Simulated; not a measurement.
Neutral tennessine, 117 electrons, occupied as [Rn] 5f14 6d9 7s2 7p6 (a chosen configuration; the ground configuration is not known).

Method: scalar-relativistic Kohn-Sham, SCAN, spin-polarised, spherical densities, finite nucleus; open shells are filled with parallel spins first (spin-orbit coupling, left out, can overturn this in heavy ions); meta-GGA in the generalised Kohn-Sham scheme; Fermi nuclear charge, rms radius 6.13 fm (estimated from 0.836 A^(1/3) + 0.57 fm); computed with a radial shooting solver on a logarithmic mesh with Libxc functionals.

Energy parts (eV):
total: -1439365.95
kinetic: 1989572.07
electron-nucleus: -3910681.15
Hartree: 501975.09
exchange-correlation: -20231.96

Orbitals (lengths in bohr, moments of r in powers of bohr; r(90%) holds 90 % of the orbital's charge):
orbital	occ.	eigenvalue (eV)	r(90%)	<r^4>
1s up	1	-217484.6	0.0173	4.633e-08
1s down	1	-217484.6	0.0173	4.633e-08
2s up	1	-45373.44	0.0600	5.440e-06
2s down	1	-45373.40	0.0600	5.440e-06
2p up	3	-32886.81	0.0647	7.367e-06
2p down	3	-32886.75	0.0647	7.367e-06
3s up	1	-12329.08	0.147	0.0001963
3s down	1	-12329.05	0.147	0.0001963
3p up	3	-9014.005	0.166	0.0003174
3p down	3	-9013.971	0.166	0.0003174
3d up	5	-7186.405	0.159	0.0002617
3d down	5	-7186.353	0.159	0.0002617
4s up	1	-3627.543	0.303	0.003642
4s down	1	-3627.456	0.303	0.003642
4p up	3	-2556.702	0.348	0.006311
4p down	3	-2556.645	0.348	0.006311
4d up	5	-1860.093	0.367	0.007742
4d down	5	-1860.023	0.367	0.007741
4f up	7	-1239.520	0.358	0.006853
4f down	7	-1239.446	0.358	0.006853
5s up	1	-997.3774	0.582	0.05107
5s down	1	-997.1690	0.582	0.05108
5p up	3	-638.3400	0.684	0.09679
5p down	3	-638.1878	0.684	0.09675
5d up	5	-379.2075	0.779	0.1606
5d down	5	-379.0687	0.778	0.1603
5f up	7	-145.7935	0.929	0.3226
5f down	7	-145.5861	0.928	0.3209
6s up	1	-210.0901	1.15	0.7872
6s down	1	-209.3480	1.15	0.7845
6p up	3	-108.0109	1.44	1.914
6p down	3	-107.0490	1.44	1.932
6d up	5	-35.2516	1.93	6.114
6d down	4	-34.6384	1.94	6.255
7s up	1	-26.8170	2.65	21.74
7s down	1	-26.9284	2.65	21.68
7p up	3	-7.4131	3.99	110.9
7p down	3	-7.2926	4.02	113.8

The highest occupied level is 7p down at -7.293 eV. The spin density at the nucleus is -128.7 e/bohr^3 (1s -1.8, 2s -3.6, 3s 2.4, 4s 14.9, 5s 0.9, 6s -138.9, 7s -2.6). Summed over all electrons, <r^2> = 98.62 bohr^2, which gives a Langevin (diamagnetic) susceptibility term of -78.1 x 10^-6 cm^3/mol. The density falls to 0.001 e/bohr^3 at r = 4.80 bohr. Spin moment in Bohr magnetons: 1.

Cost: the run behind this needed 0.59 s on one thread (processor not recorded).
